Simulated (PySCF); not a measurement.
Predicted microwave data (PBE0/pcSseg-1 in PySCF (dipole) on a GFN2-xTB geometry, gas phase) for one isomer of C5H11NOSi:

| Quantity | Value |
| --- | --- |
| Rotational constants | A = 3077, B = 1020, C = 899.7 MHz |
| Dipole components | \|μa\| = 0.86 D, \|μb\| = 1.79 D, \|μc\| = 0.19 D |
| Inertial defect | -98.08 u·Å² |
| κ | -0.89 |

Problem. Which candidate fits, each taken in the one conformer that was computed?
A. `[NH2:1][C:2](=[O:3])[C@H:4]1[CH2:5][CH2:6][SiH2:7][CH2:8]1` with H–N1–C2–O3 1° and 179°, N1–C2–C4–C5 97°, C2–C4–C5–C6 63°, C4–C5–C6–Si7 32°, C5–C6–Si7–C8 -5°, C6–Si7–C8–C4 -23°
B. `[SiH3:1][NH:2][CH2:3][CH2:4][C:5]1=[CH:6][CH2:7][O:8]1` with Si1–N2–C3–C4 81°, N2–C3–C4–C5 180°, C3–C4–C5–C6 106°
C. `[CH2:1]=[N:2][SiH2:3][C@@H:4]([CH3:5])[CH2:6][CH:7]=[O:8]` with C1–N2–Si3–C4 123°, N2–Si3–C4–C5 -62°, Si3–C4–C6–C7 71°, C4–C6–C7–O8 1°
D. `[SiH3:1][NH:2][C@H:3]1[CH:4]=[CH:5][O:6][CH2:7][CH2:8]1` with Si1–N2–C3–C4 159°, N2–C3–C4–C5 141°, C4–C5–O6–C7 8°, C5–O6–C7–C8 -40°, O6–C7–C8–C3 61°
E. `[CH3:1][SiH2:2][C:3](=[O:4])[CH:5]1[CH2:6][NH:7][CH2:8]1` with C1–Si2–C3–O4 72°, Si2–C3–C5–C6 70°, C3–C5–C6–N7 129°, C5–C6–N7–C8 -10°, C6–N7–C8–C5 10°, C3–C5–C8–N7 -125°

Solution. E. It is C[SiH2]C(=O)C1CNC1, an asymmetric top, point group C1. The candidates at the same level (rigid rotor, commonest isotopes):

```csv
SMILES,A (MHz),B (MHz),C (MHz),μa (D),μb (D),μc (D),Δ (u·Å²),point group,rotor
C=N[SiH2][C@@H](C)CC=O,2469,1094,951.2,1.99,1.84,1.42,-135.30,C1,asymmetric top
[SiH3]NCCC1=CCO1,6004,629.1,598.7,0.41,0.66,0.40,-43.37,C1,near-prolate asymmetric top
C[SiH2]C(=O)C1CNC1,3077,1020,899.7,0.86,1.79,0.19,-98.08,C1,asymmetric top
[SiH3]N[C@H]1C=COCC1,4532,902.7,788.4,0.12,0.68,0.28,-30.38,C1,near-prolate asymmetric top
NC(=O)[C@H]1CC[SiH2]C1,2875,1446,1329,3.19,2.57,1.00,-144.90,C1,asymmetric top
```

`[SiH3]NCCC1=CCO1` has A 95 % too high; `NC(=O)[C@H]1CC[SiH2]C1` has C 48 % too high; `C=N[SiH2][C@@H](C)CC=O` has A 20 % too low; `[SiH3]N[C@H]1C=COCC1` has A 47 % too high. No structure here is proved a minimum.

Cost: 5 timed runs behind this (PBE0/pcSseg-1 NMR shielding; inputs of 19 atoms) needed 34 to 68 s of wall time each (median 61 s), on one thread of various Arm Neoverse processors. The hosts were shared with other jobs.
